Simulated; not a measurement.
Task: Neutral americium, 95 electrons, occupied as [Rn] 5f7 7s2. Method: non-relativistic Kohn-Sham, exchange-only LDA, spin-polarised, spherical densities, point nucleus; open shells are filled with parallel spins first (spin-orbit coupling, left out, can overturn this in heavy ions); relativity is left out, which matters for an element this heavy; computed with a radial shooting solver on a logarithmic mesh with Libxc functionals. Some entries of the table are withheld. Estimate them.

| orbital | occ. | eigenvalue (eV) | <1/r> (bohr^-1) | <r^2> (bohr^2) |
|---|---|---|---|---|
| 1s down | 1 | -107314.9 | 94.40 | 0.0003386 |
| 1s up | 1 | -107314.9 | 94.40 | 0.0003386 |
| 2s up | 1 | -18730.83 | 22.42 | 0.005185 |
| 2s down | 1 | -18730.73 | 22.42 | 0.005185 |
| 2p up | 3 | -18146.30 | 22.47 | 0.003802 |
| 2p down | 3 | -18146.24 | 22.47 | 0.003802 |
| 3s up | 1 | -4764.961 | 8.850 | 0.03110 |
| 3s down | 1 | -4763.930 | 8.850 | 0.03110 |
| 3p up | 3 | -4476.042 | 8.819 | 0.02831 |
| 3p down | 3 | -4475.083 | 8.820 | 0.02831 |
| 3d up | 5 | -3934.469 | 8.775 | 0.02135 |
| 3d down | 5 | -3933.735 | 8.776 | 0.02135 |
| 4s up | 1 | -1216.087 | 4.030 | 0.1384 |
| 4s down | 1 | -1215.498 | 4.031 | 0.1384 |
| 4p up | 3 | -1081.220 | 3.958 | 0.1384 |
| 4p down | 3 | -1080.607 | 3.958 | 0.1384 |
| 4d up | 5 | -828.8639 | 3.813 | 0.1362 |
| 4d down | 5 | -828.1820 | 3.814 | 0.1361 |
| 4f up | 7 | -477.7807 | 3.589 | 0.1258 |
| 4f down | 7 | -476.8502 | 3.590 | 0.1256 |
| 5s up | 1 | -262.8322 | 1.890 | 0.5768 |
| 5s down | 1 | -258.8744 | 1.897 | 0.5736 |
| 5p up | 3 | -209.6096 | 1.801 | 0.6267 |
| 5p down | 3 | -205.4700 | 1.808 | 0.6230 |
| 5d up | 5 | -116.0343 | 1.599 | 0.7750 |
| 5d down | 5 | -111.5436 | 1.606 | 0.7707 |
| 6s up | 1 | -36.0469 | (1) | 2.937 |
| 6s down | 1 | -32.7265 | (2) | 3.070 |
| 6p up | 3 | -21.4315 | 0.6990 | 3.800 |
| 6p down | 3 | -18.7667 | 0.6738 | 4.070 |
| 5f up | 7 | -9.7440 | (3) | 1.741 |
| 5f down | 0 | -5.3500 | (4) | 1.963 |
| 7s up | 1 | -2.7021 | 0.2595 | 25.88 |
| 7s down | 1 | -2.4698 | 0.2471 | 28.52 |

Result: 
(1) 6s up <1/r> (bohr^-1): 0.7966
(2) 6s down <1/r> (bohr^-1): 0.7771
(3) 5f up <1/r> (bohr^-1): 1.110
(4) 5f down <1/r> (bohr^-1): 1.082

Run time: the calculation behind this needed 0.47 s on one thread (processor not recorded).
